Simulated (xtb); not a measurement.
C7H7, charge +1, singlet, at a GFN2-xTB geometry (a state made from the parent by changing its charge); GFN-FF run with xtb 6.7.1.

The xtb input:
```
$ xtb mol.xyz --gfnff --chrg 1 --json

# file mol.xyz
14

C      1.51137813    -0.14909536    -0.27578870
C      1.08751345    -0.12275180     0.99391285
C     -0.39684115     0.27035426     0.96309709
C     -1.20874322    -0.81598068     0.24234609
C     -0.78544150    -0.84249419    -1.02753972
C      0.23551374     0.19745139    -0.90168838
C     -0.33422105     1.35061802    -0.22463752
H      2.43262325    -0.45827011    -0.72585089
H      1.62071060    -0.41132264     1.88118016
H     -0.81607745     0.65286790     1.89116455
H     -1.90479232    -1.47565506     0.72728006
H     -1.00017235    -1.49461464    -1.84940781
H     -1.31926336     1.67993488    -0.54152157
H      0.33202123     2.17844977    -0.00105472
```

It wrote (shortened):

```
   ID    Z sym.   atoms
    1    6 C      1-7
    2    1 H      8-14

           -------------------------------------------------
          |                Calculation Setup                |
           -------------------------------------------------

          ==================== Thresholds ====================
          CN  :   150.00000
          rep :   500.00000
          disp:  2500.00000
          HB1 :   250.00000
          HB2 :   450.00000

          Pauling EN used:
          Z : 1  EN :  2.20
          Z : 6  EN :  2.55
          electric field strengths (au): 0.000

           -------------------------------------------------
          |           Force Field Initialization            |
           -------------------------------------------------

          distances ...
          ----------------------------------------
          generating topology and atomic info file ...
          pair mat ...
          computing topology distances matrix with Floyd-Warshall algo ...
          making topology EEQ charges ...
          #fragments for EEQ constrain: 1
          ----------------------------------------
          generating topology and atomic info file ...
          pair mat ...
          computing topology distances matrix with Floyd-Warshall algo ...
          making topology EEQ charges ...
          #fragments for EEQ constrain: 1
          rings ...
          # BATM   122
          # H in HB   7
          doing iterative Hueckel for 1 subsystem(s) ...

  atom   neighbors  erfCN metchar sp-hybrid imet pi  qest     coordinates
    1  C       3    2.85   0.00         2    0    1   0.010    2.856091   -0.281749   -0.521165
    2  C       3    3.03   0.00         2    0    1   0.008    2.055103   -0.231967    1.878223
    3  C       4    3.82   0.00         3    0    0  -0.001   -0.749921    0.510896    1.819990
    4  C       3    3.03   0.00         2    0    1   0.008   -2.284194   -1.541980    0.457968
    5  C       3    2.85   0.00         2    0    1   0.010   -1.484269   -1.592083   -1.941769
    6  C       3    3.58   0.00         2    0    1   0.042    0.445056    0.373129   -1.703944
    7  C       4    3.53   0.00         3    0    0  -0.039   -0.631586    2.552298   -0.424503
    8  H       1    0.98   0.00         0    0    0   0.141    4.596992   -0.866005   -1.371659
    9  H       1    0.98   0.00         0    0    0   0.139    3.062699   -0.777287    3.554915
   10  H       1    0.97   0.00         0    0    0   0.129   -1.542163    1.233742    3.573783
   11  H       1    0.98   0.00         0    0    0   0.139   -3.599536   -2.788584    1.374360
   12  H       1    0.98   0.00         0    0    0   0.141   -1.890052   -2.824412   -3.494874
   13  H       1    0.97   0.00         0    0    0   0.136   -2.493046    3.174617   -1.023327
   14  H       1    0.97   0.00         0    0    0   0.136    0.627429    4.116673   -0.001993

          #atoms :   14
          #bonds :   15
          #angl  :   27
          #tors  :   48
          #nmol  :   1
          #optfrag :   1
           -------------------------------------------------
          |                   G F N - F F                   |
          |          A general generic force-field          |
          |                  Version 1.0.3                  |
           -------------------------------------------------
          Number of HB bonds (bound hydrogen)     360
          Number of HB bonds (unbound hydrogen)   60
          Number of XB bonds                      0

         :::::::::::::::::::::::::::::::::::::::::::::::::::::
         ::                     SUMMARY                     ::
         :::::::::::::::::::::::::::::::::::::::::::::::::::::
         :: total energy              -1.151817555950 Eh    ::
         :: gradient norm              0.197559039917 Eh/a0 ::
         ::.................................................::
         :: bond energy               -2.823257535072 Eh    ::
         :: angle energy               0.045397139212 Eh    ::
         :: torsion energy             0.049304600349 Eh    ::
         :: repulsion energy           0.237134062554 Eh    ::
         :: electrostat energy         1.348721133847 Eh    ::
         :: dispersion energy         -0.007716770542 Eh    ::
         :: HB energy                  0.000000000000 Eh    ::
         :: XB energy                  0.000000000000 Eh    ::
         :: bonded atm energy         -0.001400186298 Eh    ::
         :: external energy            0.000000000000 Eh    ::
         :: add. restraining           0.000000000000 Eh    ::
         :: total charge               1.000000000000 e     ::
         :::::::::::::::::::::::::::::::::::::::::::::::::::::

           -------------------------------------------------
          |                Property Printout                |
           -------------------------------------------------

molecular dipole:
                 x           y           z       tot (Debye)
 q only:       -0.070      -0.006       0.220       0.589

           -------------------------------------------------
          | TOTAL ENERGY               -1.151817555950 Eh   |
          | GRADIENT NORM               0.197559039917 Eh/α |
           -------------------------------------------------
########################################################################
[WARNING] Runtime exception occurred
-1- gfnff_setup: Could not read topology file.
########################################################################

normal termination of xtb
```
